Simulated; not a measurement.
Ra XXVII, 62 electrons, occupied as [Kr] 4d10 4f14 5s2 (the NIST ground configuration). Calculated with a radial shooting solver on a logarithmic mesh with Libxc functionals: scalar-relativistic Kohn-Sham, r2SCAN, spin-polarised, spherical densities, finite nucleus; meta-GGA in the generalised Kohn-Sham scheme; Fermi nuclear charge, rms radius 5.7211 fm.

Normalised radial functions P(r) = r R(r), r in bohr:

```
   r/bohr * 4d, o 4f, + 5s (the largest magnitude, 1.83, reaches the edge; | marks zero, & curves that meet)
 0.001417                             &  +
 0.002097                             &  +
 0.003079                             &   +
 0.004557                             &   +
 0.006744                             &   +
 0.009981                             &  +
  0.01465                             o&
  0.02169                          +  o *
  0.03209                       +     o   *
   0.0475                       +     |o       *
  0.06973                             |+ o          *
   0.1032                             |      o +      *
   0.1527                             |    +*       o
    0.226               *   +         |                      o
   0.3318  *                +         |                        o
   0.4911         *                   |             +   o
   0.7268                       *     |      o             +
    1.076                            *|o      +
    1.579                             &+
```

4d: eigenvalue -1245.7 eV, 1 radial node at r = 0.174 bohr, <r> = 0.377 bohr, 90 % of the charge inside 0.556 bohr. 4f: eigenvalue -919.93 eV, 0 radial nodes, <r> = 0.372 bohr, 90 % of the charge inside 0.573 bohr. 5s: eigenvalue -832.12 eV, 4 radial nodes at r = 0.0166, 0.0679, 0.175, 0.396 bohr, <r> = 0.669 bohr, 90 % of the charge inside 0.933 bohr.

Time and hardware: the run behind this needed 0.24 s (wall time) on one thread (processor not recorded).
